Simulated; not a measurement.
Fr XXVIII, 60 electrons, occupied as [Kr] 4d10 4f14. Method: scalar-relativistic Kohn-Sham, PBE, spin-polarised, spherical densities, finite nucleus; Fermi nuclear charge, rms radius 5.6951 fm; computed with a radial shooting solver on a logarithmic mesh with Libxc functionals.

Normalised radial functions P(r) = r R(r), r in bohr:

| r | 4s | 4p | 4f |
|---|---|---|---|
| 0.001063 | 0.2588 | 0.0096 | 0.0000 |
| 0.001362 | 0.3037 | 0.0144 | 0.0000 |
| 0.001745 | 0.3529 | 0.0215 | 0.0000 |
| 0.002218 | 0.4031 | 0.0316 | 0.0000 |
| 0.002842 | 0.4547 | 0.0469 | 0.0000 |
| 0.003613 | 0.4998 | 0.0685 | 0.0000 |
| 0.00463 | 0.5342 | 0.1006 | 0.0000 |
| 0.005886 | 0.5456 | 0.1447 | 0.0000 |
| 0.007543 | 0.5212 | 0.2078 | 0.0001 |
| 0.009666 | 0.4439 | 0.2926 | 0.0002 |
| 0.01229 | 0.3042 | 0.3974 | 0.0006 |
| 0.01575 | 0.0847 | 0.5258 | 0.0014 |
| 0.02002 | -0.1915 | 0.6565 | 0.0033 |
| 0.02565 | -0.5023 | 0.7683 | 0.0077 |
| 0.03261 | -0.7494 | 0.8050 | 0.0173 |
| 0.04179 | -0.8294 | 0.7012 | 0.0382 |
| 0.05355 | -0.6103 | 0.3916 | 0.0812 |
| 0.06808 | -0.0794 | -0.1065 | 0.1600 |
| 0.08724 | 0.6450 | -0.7055 | 0.3031 |
| 0.1109 | 1.1573 | -1.1076 | 0.5229 |
| 0.1421 | 1.0513 | -1.0118 | 0.8399 |
| 0.1807 | 0.1864 | -0.2846 | 1.1993 |
| 0.2315 | -1.0817 | 0.8506 | 1.5331 |
| 0.2967 | -1.9365 | 1.7449 | 1.6994 |
| 0.3771 | -1.9023 | 1.8961 | 1.6082 |
| 0.4833 | -1.2236 | 1.3757 | 1.2650 |
| 0.6144 | -0.5336 | 0.6926 | 0.8104 |
| 0.7873 | -0.1411 | 0.2205 | 0.3862 |
| 1.001 | -0.0224 | 0.0438 | 0.1320 |
| 1.283 | -0.0016 | 0.0042 | 0.0267 |

4s: eigenvalue -1805.7 eV, 3 radial nodes at r = 0.0170, 0.0700, 0.188 bohr, <r> = 0.347 bohr, 90 % of the charge inside 0.496 bohr. 4p: eigenvalue -1538.7 eV, 2 radial nodes at r = 0.0650, 0.193 bohr, <r> = 0.370 bohr, 90 % of the charge inside 0.534 bohr. 4f: eigenvalue -936.72 eV, 0 radial nodes, <r> = 0.378 bohr, 90 % of the charge inside 0.582 bohr.

Time and hardware: the run behind this took 0.22 s of wall time on one thread (processor not recorded).
